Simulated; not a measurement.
Values are calculated unless marked as measured or tabulated.
No11+, 91 electrons, occupied as [Rn] 5f2 6d1 7s2 (not the ground configuration). Code: a radial shooting solver on a logarithmic mesh with Libxc functionals. Model: scalar-relativistic Kohn-Sham, LDA (Slater exchange, Perdew-Wang correlation), spin-polarised, spherical densities, finite nucleus; open shells are filled with parallel spins first (spin-orbit coupling, left out, can overturn this in heavy ions); Fermi nuclear charge, rms radius 5.9 fm (estimated from 0.836 A^(1/3) + 0.57 fm). Some entries of the table are withheld. Estimate them.

| orbital | occ. | eigenvalue (eV) | <1/r> (bohr^-1) | <r> (bohr) |
|---|---|---|---|---|
| 1s up | 1 | -150084.3 | 149.7 | 0.01162 |
| 1s down | 1 | -150084.3 | 149.7 | 0.01162 |
| 2s up | 1 | -29452.02 | 35.36 | 0.04873 |
| 2s down | 1 | -29451.91 | 35.36 | 0.04873 |
| 2p up | 3 | -23510.55 | 27.62 | 0.04693 |
| 2p down | 3 | -23510.45 | 27.62 | 0.04693 |
| 3s up | 1 | -7867.165 | 12.88 | 0.1262 |
| 3s down | 1 | -7866.639 | 12.88 | 0.1262 |
| 3p up | 3 | -6255.453 | 10.74 | 0.1329 |
| 3p down | 3 | -6254.899 | 10.74 | 0.1329 |
| 3d up | 5 | -5073.097 | 9.830 | 0.1216 |
| 3d down | 5 | -5072.617 | 9.830 | 0.1216 |
| 4s up | 1 | -2304.950 | 5.656 | 0.2702 |
| 4s down | 1 | -2304.534 | 5.656 | 0.2702 |
| 4p up | 3 | -1779.936 | 4.818 | 0.2958 |
| 4p down | 3 | -1779.539 | 4.818 | 0.2958 |
| 4d up | 5 | -1329.463 | 4.344 | 0.3052 |
| 4d down | 5 | -1329.019 | 4.344 | 0.3052 |
| 4f up | 7 | -880.8203 | 4.009 | 0.2934 |
| 4f down | 7 | -880.2396 | 4.009 | 0.2934 |
| 5s up | 1 | -724.8443 | 2.664 | 0.5396 |
| 5s down | 1 | -723.2277 | 2.667 | 0.5392 |
| 5p up | 3 | -550.7769 | 2.273 | 0.6078 |
| 5p down | 3 | -548.8997 | 2.275 | 0.6074 |
| 5d up | 5 | -388.7071 | 1.964 | 0.6811 |
| 5d down | 5 | -386.6972 | 1.965 | 0.6808 |
| 6s up | 1 | -268.9172 | 1.311 | 1.042 |
| 6s down | 1 | -267.0896 | 1.309 | 1.043 |
| 5f up | 2 | -232.7594 | 1.610 | (1) |
| 5f down | 0 | -230.7118 | 1.610 | (2) |
| 6p up | 3 | -212.1133 | 1.113 | 1.199 |
| 6p down | 3 | -210.4579 | 1.111 | 1.201 |
| 6d up | 1 | -157.0032 | 0.9298 | 1.415 |
| 6d down | 0 | -155.6025 | 0.9259 | 1.420 |
| 7s up | 1 | -132.1099 | 0.7165 | 1.866 |
| 7s down | 1 | -131.2527 | 0.7124 | 1.874 |

Answer. 
(1) 5f up <r> (bohr): 0.7992
(2) 5f down <r> (bohr): 0.7994

The calculation behind this took 0.32 s on one thread (processor not recorded).
